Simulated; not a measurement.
Kinetic energies: the exact non-interacting value of the Kohn-Sham orbitals and orbital-free approximations, as 100 (|E| - |E exact|)/|E exact|, negative where the magnitude is too small. Species: Po4+ [Hg]; Sn4+ [Kr] 4d10; Hg2+ [Xe] 4f14 5d10; Sb [Kr] 4d10 5s2 5p3; Cl2+ [Ne] 3s2 3p3. Calculated with a radial shooting solver on a logarithmic mesh with Libxc functionals: non-relativistic Kohn-Sham, exchange-only B88, spin-polarised, spherical densities, point nucleus. Every spin shell is full or empty, so the densities are truly spherical. Functionals are evaluated on that one density, not self-consistently.

functional	Po4+	Sn4+	Hg2+	Sb	Cl2+
exact (hartree)	20673.6	6019.71	18408.4	6313.48	458.212
Thomas-Fermi	-4.53	-5.29	-4.62	-5.26	-7.18
von Weizsacker	-65.17	-58.42	-64.60	-58.72	-40.15
TF + vW/9	-0.66	-0.67	-0.69	-0.67	-0.53
TF + vW/5	+2.43	+3.03	+2.46	+3.00	+4.79
LC94	+0.03	+0.07	+0.01	+0.07	+0.17
APBEK	+0.06	+0.13	+0.04	+0.12	+0.30
revAPBEK	+0.19	+0.31	+0.18	+0.30	+0.65
Perdew 92	-0.66	-0.66	-0.68	-0.66	-0.51
Thakkar	-0.78	-0.57	-0.78	-0.57	-0.06
Pearson	-0.81	-0.92	-0.84	-0.91	-1.50
LKT	+15.64	+19.22	+15.91	+19.04	+30.06
PG1	+12.18	+15.10	+12.40	+14.95	+24.32
DePristo-Kress	-0.19	-0.09	-0.20	-0.09	+0.08

Timing: 5 timed runs behind this took 0.09 to 0.19 s of wall time each (median 0.15 s), on one thread (processor not recorded).
